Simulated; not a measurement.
A set of 12 reactions (group exchange), with CCSD(T)/CBS values in kJ/mol:

```
                                                                                                              reaction     ΔE
                                                      `C[O][In]([Cl])[Br]` + `OCCCF` → `[OH][In]([Cl])[Br]` + `COCCCF`  -22.6
                                                                  `Cl[SiH2][SnH3]` + SiH₄ → `[SiH3][SiH2][SnH3]` + HCl   78.4
                                       `N[SiH]([SiH3])[SeH]` + `[AlH2][CH2]Cl` → `Cl[CH2][AlH][SeH]` + `N[SiH2][SiH3]`  -64.9
`[GeH3][SiH2][GeH2][SiH2][GeH2][GeH3]` + `[CH3][GeH2][F]` → `[CH3][GeH]([F])[GeH3]` + `[SiH3][GeH2][SiH2][GeH2][GeH3]`   -0.8
                                                                   `BN=CC` + `C[SiH](C)CO` → `B[SiH](C)CO` + `C/C=N/C`  201.3
                                                                `FCBCl` + `C[CH](O)[GaH2]` → `FC[B](Cl)[GaH2]` + `CCO`  -23.8
                              `N[SiH](N)[Ga]([F])[Cl]` + `C[Si](C)(C)C` → `C[Si](C)(C)[CH2][Ga]([F])[Cl]` + `N[SiH2]N`    5.2
                                                               `O[SiH2][Se][SiH3]` + `CF` → `FC[Se][SiH3]` + `O[SiH3]`  123.3
                                         `CC[Se][Hf]([Cl])([Cl])[Cl]` + `CBr` → `[Cl][Hf]([Cl])([Cl])[Br]` + `CC[Se]C`  -69.6
                                                        `C[CH]([GeH3])C#N` + `CC(C)C` → `CC(C)(C)C#N` + `C[CH2][GeH3]`   -3.7
                                                                                 `CCC(O)=S` + `CBN` → `CCCBN` + `OC=S`   36.9
                                             `[F][InH][SeH]` + `[Cl][GeH2][Cl]` → `[Cl][GeH]([Cl])[SeH]` + `[F][InH2]`   56.4
```

Gas-phase electronic energies from the program, PBE0-D4/def2-TZVP geometries. CCSD(T)/CBS is the MP2 limit (def2-TZVPP, def2-QZVPP) plus CCSD(T) − MP2 in def2-TZVPP, frozen cores. This one scheme is used for every species. DFT in def2-TZVPP. B3LYP here is the variant with VWN-RPA as its local correlation; programs differ in this. Elements past krypton have def2 core potentials. For Br, Ga, Ge, Hf, In, Se, Sn outer-core shells are correlated without core-valence functions, which leaves a few kJ/mol of doubt a bond. Scalar relativity is left out up to krypton. Each species was taken in one conformer, which may not be the lowest. Close contacts that the SMILES don't draw, and that count in the energies: Ga···O 2.32 Å in `C[CH](O)[GaH2]`; H···Hf 2.67 Å in `CC[Se][Hf]([Cl])([Cl])[Cl]`.

(1) Give the mean, mean absolute and largest difference (level minus CCSD(T)/CBS, kJ/mol) for: PBE-D4, PBE0-D4, B3LYP-D4, ωB97X-V, B2PLYP, PBE, B3LYP, MP2/def2-TZVPP, SCS-MP2/def2-TZVPP, HF/def2-QZVPP, SCS-MP2/def2-QZVPP, HF/CBS(def2), MP2/CBS(def2), CCSD/CBS(def2). (Best estimate.)

The largest T1 diagnostic in the set is 0.018, for `OC=S` (customary mark 0.02).

CCSD(T)/CBS is a level of theory with its own doubt, and the functionals carry their triple-zeta basis error, so these figures describe this set and don't rank the functionals.

Answers

(1) The program gave:
| level | mean | mean absolute | largest |
| --- | --- | --- | --- |
| PBE-D4 | 0.9 | 5.9 | 20.8 |
| PBE0-D4 | 0.3 | 4.2 | 13.5 |
| B3LYP-D4 | 1.0 | 4.5 | 13.8 |
| ωB97X-V | -1.0 | 3.2 | 6.0 |
| B2PLYP | 0.3 | 4.1 | 9.1 |
| PBE | 0.4 | 6.2 | 24.9 |
| B3LYP | 0.1 | 6.8 | 20.2 |
| MP2/def2-TZVPP | 0.5 | 3.5 | -8.7 |
| SCS-MP2/def2-TZVPP | -0.8 | 2.8 | 8.6 |
| HF/def2-QZVPP | -2.5 | 9.0 | -24.0 |
| SCS-MP2/def2-QZVPP | 0.0 | 2.3 | 10.4 |
| HF/CBS(def2) | -2.5 | 9.0 | -24.1 |
| MP2/CBS(def2) | 2.1 | 3.5 | 8.7 |
| CCSD/CBS(def2) | -0.6 | 1.6 | -5.0 |

Wall-clock times of runs on species here (2 to 20 atoms): PBE-D4/def2-TZVPP single point (48 runs), 0.25 to 11 s each on 2 to 8 threads, plus one NVIDIA H100 GPU for 7 of the runs; B3LYP-D4/def2-TZVPP single point (48 runs), 0.25 to 15 s each on 2 to 8 threads, plus one NVIDIA H100 GPU for 7 of the runs; wB97X-V/def2-TZVPP single point (48 runs), 0.6 to 20 s each on 2 to 8 threads, plus one NVIDIA H100 GPU for 7 of the runs; CCSD(T)/def2-QZVPP single point (9 runs), 0.95 to 46 s each on 2 threads, plus one NVIDIA H100 GPU for 4 of the runs; PBE0-D4/def2-TZVP relaxation (47 runs), 0.65 s to 2.6 min each on 2 to 8 threads, plus one NVIDIA H100 GPU for 10 of the runs; PBE0-D4/def2-TZVP vibrational analysis (34 runs), 1.5 s to 5.7 min each on 2 to 8 threads, plus one NVIDIA H100 GPU for 5 of the runs. They ran on various AMD EPYC, Arm Neoverse and Intel Xeon processors (where recorded). Some hosts and some GPUs were shared, and the program was a development build.
